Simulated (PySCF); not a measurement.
Deuteron quadrupole couplings in `CC#C[P@@](=O)(O)CC`

Compound: C5H9O2P.
Cartesian coordinates in Å at the GFN2-xTB level; atoms count from 1:
```
atom  x, y, z in Å
C1     3.2207    0.7944    0.5143
C2     1.9343    0.4219   -0.0219
C3     0.8654    0.0849   -0.4593
P4    -0.7093   -0.3113   -1.1713
O5    -1.2534    0.7137   -2.0687
O6    -0.4484   -1.7033   -1.9479
C7    -1.7585   -0.8113    0.2414
C8    -1.9677    0.3910    1.1460
H9     3.4946    1.7879    0.1608
H10    3.1830    0.8037    1.6032
H11    3.9761    0.0787    0.1909
H12   -0.5084   -1.5263   -2.8887
H13   -1.2817   -1.6365    0.7696
H14   -2.7063   -1.1615   -0.1739
H15   -1.0115    0.7420    1.5320
H16   -2.4212    1.2012    0.5781
H17   -2.6145    0.1427    1.9854
```

Level: PBE0/pcSseg-1 (PySCF, non-relativistic); Q(2H) = 0.00286 b; rigid geometry, the same for H and D, with no vibrational averaging.

Problem. Rank these positions by the coupling χzz of a deuteron there, largest first.
A. H17 (methyl hydrogen)
B. H12 (hydroxyl hydrogen)
C. H14 (methylene hydrogen)

Solution. B (323 kHz), A (211 kHz), C (204 kHz).

Problem. Give the electric field gradient Vzz (the principal value of largest size), its asymmetry and the 2H coupling at each hydrogen.

Solution. 
```json
{"atom": "H9", "bonded to": "C1", "bond length (Å)": "1.089", "Vzz (au)": "0.3074", "η": "0.03", "χzz (kHz)": "207"}
{"atom": "H10", "bonded to": "C1", "bond length (Å)": "1.090", "Vzz (au)": "0.3077", "η": "0.03", "χzz (kHz)": "207"}
{"atom": "H11", "bonded to": "C1", "bond length (Å)": "1.090", "Vzz (au)": "0.3073", "η": "0.03", "χzz (kHz)": "207"}
{"atom": "H12", "bonded to": "O6", "bond length (Å)": "0.959", "Vzz (au)": "0.4811", "η": "0.10", "χzz (kHz)": "323"}
{"atom": "H13", "bonded to": "C7", "bond length (Å)": "1.090", "Vzz (au)": "0.3087", "η": "0.01", "χzz (kHz)": "207"}
{"atom": "H14", "bonded to": "C7", "bond length (Å)": "1.092", "Vzz (au)": "0.3036", "η": "0.02", "χzz (kHz)": "204"}
{"atom": "H15", "bonded to": "C8", "bond length (Å)": "1.089", "Vzz (au)": "0.3077", "η": "0.04", "χzz (kHz)": "207"}
{"atom": "H16", "bonded to": "C8", "bond length (Å)": "1.088", "Vzz (au)": "0.3070", "η": "0.03", "χzz (kHz)": "206"}
{"atom": "H17", "bonded to": "C8", "bond length (Å)": "1.088", "Vzz (au)": "0.3145", "η": "0.02", "χzz (kHz)": "211"}
```

Problem. Average by the element that carries the hydrogen.

Solution. on C: 207 kHz over 8 positions, mean bond length 1.090 Å; on O: 323 kHz over 1 position, mean bond length 0.959 Å.

Problem. Give the 2H NMR doublet splittings at H17 for a magnetic field along the z, y and x axes of the gradient: 3χ/2, 3χ(1 + η)/4, 3χ(1 − η)/4.

Solution. With |χ| = 211.4 kHz and η = 0.024: 317, 162 and 155 kHz, to first order and without motion.

Isolated species at its GFN2-xTB geometry (one conformer only). GFN2-xTB bond lengths can be off by several hundredths of an ångström, more for odd bonds, and the gradients follow them. With so small a basis the couplings can be 20 % off.

Cost: the PBE0/pcSseg-1 NMR shielding run behind this (17 atoms in its input) took 1.7 min of wall time on one thread (processor not recorded).
